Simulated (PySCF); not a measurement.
Molecule: SMILES C1[C@H](S)C[C@@H]2[C@H]1C2, C₆H₁₀S.

Cartesian coordinates in Å; atom numbers follow the order of the lines, from 1:
```xyz
17

S     2.4549    0.1920   -1.1347
C     1.1279    0.8104   -0.0288
C    -0.1679    1.0425   -0.8173
C    -0.9488   -0.2509   -0.6736
C    -1.7260   -0.4283    0.5952
C    -0.3600   -1.0314    0.4699
C     0.7928   -0.2309    1.0472
H     1.7846   -0.8879   -1.5289
H     1.5440    1.7294    0.3849
H    -0.7171    1.8836   -0.3875
H     0.0419    1.2766   -1.8606
H    -1.2965   -0.7346   -1.5751
H    -2.5786   -1.0911    0.5820
H    -1.8493    0.4270    1.2430
H    -0.2611   -2.1067    0.4349
H     0.4981    0.2729    1.9707
H     1.6541   -0.8605    1.2689
```

Frames of a GFN2-xTB Langevin trajectory at 300 K; GIAO PBE0/pcSseg-1 shieldings in PySCF, gas phase, non-relativistic; equivalent atoms averaged within each frame.

References, each an isolated molecule treated in the same way: ³³S (σref 503.73) vs CS2; ¹³C (σref 186.93), ¹H (σref 31.72) against TMS. The references are static minima.

**Question.** How do the shifts (ppm) fluctuate along the trajectory?

**Answer.** 
```csv
time (fs),S1,C2,C3/C7,C4/C6,C5,H9,H10/H16,H8,H11/H17,H12/H15
250,33,49.1,47.6,23.7,18.0,3.23,2.99,2.74,2.02,1.44
425,-86,41.2,45.9,20.5,11.7,3.44,2.62,0.99,1.05,1.56
625,-25,44.3,43.4,21.9,6.7,3.65,2.55,1.61,1.49,1.29
800,113,51.0,47.1,24.1,20.6,2.60,2.32,3.63,2.33,1.36
1000,-32,45.9,47.0,20.8,11.0,3.18,2.73,0.62,1.57,1.21
mean of frames,1,46.3,46.2,22.2,13.6,3.22,2.64,1.92,1.69,1.37
standard deviation,76,3.9,1.7,1.7,5.6,0.39,0.25,1.25,0.49,0.14
```

5 frames give an uncertainty of the mean of about the standard deviation over 2.2 at best, since frames this close in time may not be independent; classical motion lacks zero-point vibration, and the reference would need the same averaging.

Timing: 5 timed runs behind this (PBE0/pcSseg-1 NMR shielding; inputs of 17 atoms) took 54 to 74 s of wall time each (median 60 s), on one thread of Intel Xeon at 2.5 GHz. The hosts were shared, so the times are rough.
